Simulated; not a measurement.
Reactions of `C=CC(Cl)=N[SiH3]`.

Gas-phase electronic energies from the program, PBE0-D4/def2-TZVP geometries. CCSD(T)/CBS is the MP2 limit (def2-TZVPP, def2-QZVPP) plus CCSD(T) − MP2 in def2-TZVPP, frozen cores. This one scheme is used for every species, atoms too. For atomizations the MP2-based limit and the directly extrapolated one differ by several kJ/mol either way, and by 10 to 25 for some Ge, Se and Sn compounds, so smaller differences from it don't rank the levels. Double bonds are as drawn, so ΔE can hold a change between cis and trans. Functionals use def2-TZVPP. B3LYP here is the variant with VWN-RPA as its local correlation; programs differ in this. Open shells (•) are unrestricted, without spin–orbit coupling. Spin–orbit coupling would lower the free atoms: a little for C, Cl, Si. Each species was taken in one conformer, which may not be the lowest.

```
                                                                 reaction  MP2/CBS(def2) (kcal/mol)  B3LYP-D4 (kcal/mol)  CCSD/CBS(def2) (kcal/mol)  PBE-D4 (kcal/mol)
                               `C=C/C(Cl)=N/[SiH3]` → `NC1=C(CCl)[SiH2]1`                      23.3                 27.6                       24.8               21.7
                              `C=C/C(Cl)=N/[SiH3]` → `C=N/C([SiH3])=C\Cl`                      26.1                 25.2                       24.6               23.7
`C=C/C(Cl)=N/[SiH3]` + trifluoromethane → `C=CC(F)(F)F` + `[SiH3]/N=C/Cl`                       8.2                  6.8                        5.0                7.3
                                 `C=C/C(Cl)=N/[SiH3]` → `C[Si](C)(Cl)C#N`                     -70.7                -61.2                      -69.1              -58.9
               `C=C/C(Cl)=N/[SiH3]` + NH₃ → `N/C(Cl)=N/[SiH3]` + ethylene                       1.0                 -1.6                       -0.1               -1.5
              `C=C/C(Cl)=N/[SiH3]` + `BNC` → `BN(C)C=C` + `[SiH3]/N=C/Cl`                       8.8                  8.2                        7.7                8.2
                      `C=C/C(Cl)=N/[SiH3]` → 3 C• + Cl• + 6 H• + N• + Si•                    1115.5               1099.5                     1072.6             1128.1
                                 `C=C/C(Cl)=N/[SiH3]` → `C[Si]1(Cl)CC1=N`                     -11.6                 -7.1                      -10.9              -12.7
                   `C=C/C(Cl)=N/[SiH3]` + H₂ → `[SiH3]/N=C/Cl` + ethylene                      -0.2                 -2.5                       -5.0               -0.7
```

Q: Give the CCSD(T)/CBS values in the same order. (Estimate.)

A: Computed: 25.5, 24.9, 6.0, -67.3, 0.7, 8.3, 1093.8, -10.3, -2.8 kcal/mol.

Largest T1 diagnostic: 0.013, for `C=C/C(Cl)=N/[SiH3]`.

Wall times of runs on species here (2 to 13 atoms): PBE-D4/def2-TZVPP single point (14 runs), 0.1 to 3.7 s each on 2 to 4 threads; PBE0-D4/def2-TZVPP single point (14 runs), 0.05 to 4.8 s each on 2 to 4 threads; CCSD(T)/def2-QZVPP single point (4 runs), 0.15 to 44 s each on 2 to 4 threads, plus one NVIDIA H100 GPU for one of the runs; MP2/def2-QZVPP single point (10 runs), 4.6 to 46 s each on 2 to 4 threads; CCSD(T)/def2-TZVPP single point (14 runs), 0.1 s to 6.2 min each on 2 to 4 threads; PBE0-D4/def2-TZVP vibrational analysis (11 runs), 0.15 s to 4.5 min each on 2 to 4 threads. They ran on various AMD EPYC, Arm Neoverse and Intel Xeon processors (where recorded). Some hosts and some GPUs were shared, so the times are rough. The program was a development build.
